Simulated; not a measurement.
Species: I2.75+. Configuration: [Kr] 4d10 5s2 5p(up 2.25, down 0) (fractional occupations, a model configuration). All-electron calculation, scalar-relativistic Kohn-Sham, BLYP, spin-polarised, spherical densities, finite nucleus; Fermi nuclear charge, rms radius 4.75 fm. Program: a radial shooting solver on a logarithmic mesh with Libxc functionals.

Radial electron density D(r) = 4 pi r^2 rho(r):

| r (bohr) | D(r) (e/bohr) | spin D(r) |
|---|---|---|
| 0.002207 | 7.398 | -0.0000453 |
| 0.002549 | 9.304 | -0.0000538 |
| 0.00292 | 11.49 | -0.0000616 |
| 0.003372 | 14.28 | -0.0000678 |
| 0.003895 | 17.62 | -0.0000691 |
| 0.004462 | 21.32 | -0.0000610 |
| 0.005153 | 25.84 | -0.0000342 |
| 0.005904 | 30.66 | 0.0000209 |
| 0.006818 | 36.30 | 0.000132 |
| 0.007874 | 42.34 | 0.000332 |
| 0.009021 | 48.22 | 0.000649 |
| 0.01042 | 54.31 | 0.00120 |
| 0.01203 | 59.88 | 0.00208 |
| 0.01379 | 64.22 | 0.00335 |
| 0.01592 | 67.43 | 0.00537 |
| 0.01839 | 68.85 | 0.00835 |
| 0.02106 | 68.47 | 0.0123 |
| 0.02433 | 66.50 | 0.0180 |
| 0.02809 | 63.61 | 0.0255 |
| 0.03219 | 61.07 | 0.0341 |
| 0.03717 | 59.91 | 0.0445 |
| 0.04293 | 61.51 | 0.0550 |
| 0.04918 | 66.04 | 0.0632 |
| 0.0568 | 73.42 | 0.0673 |
| 0.0656 | 81.56 | 0.0639 |
| 0.07516 | 87.39 | 0.0520 |
| 0.0868 | 89.04 | 0.0314 |
| 0.09944 | 85.30 | 0.00950 |
| 0.1148 | 77.08 | -0.00627 |
| 0.1326 | 68.26 | -0.00235 |
| 0.152 | 63.47 | 0.0258 |
| 0.1755 | 64.47 | 0.0755 |
| 0.2027 | 70.00 | 0.123 |
| 0.2322 | 74.45 | 0.137 |
| 0.2682 | 72.66 | 0.104 |
| 0.3097 | 62.08 | 0.0390 |
| 0.3548 | 47.14 | -0.00113 |
| 0.4098 | 32.69 | 0.0336 |
| 0.4732 | 25.07 | 0.153 |
| 0.5422 | 24.61 | 0.280 |
| 0.6261 | 27.27 | 0.322 |
| 0.7231 | 28.14 | 0.217 |
| 0.8285 | 25.25 | 0.0513 |
| 0.9568 | 19.39 | -0.0321 |
| 1.105 | 13.21 | 0.121 |
| 1.266 | 8.795 | 0.490 |
| 1.462 | 5.949 | 0.979 |
| 1.675 | 4.432 | 1.34 |
| 1.934 | 3.328 | 1.46 |
| 2.234 | 2.333 | 1.26 |
| 2.56 | 1.470 | 0.905 |
| 2.956 | 0.7576 | 0.515 |
| 3.414 | 0.3174 | 0.234 |
| 3.911 | 0.1127 | 0.0887 |
| 4.517 | 0.02908 | 0.0243 |
| 5.216 | 0.005567 | 0.00491 |
| 5.976 | 0.0008587 | 0.000788 |

D(r) has 4 maxima, at r = 0.0191, 0.0841, 0.242, 0.695 bohr, and minima at 0.0372, 0.159, 0.509 bohr, inside which lie 1.99, 11.17, 28.93 electrons.

Timing: the calculation behind this took 0.5 s of wall time on one thread (processor not recorded).
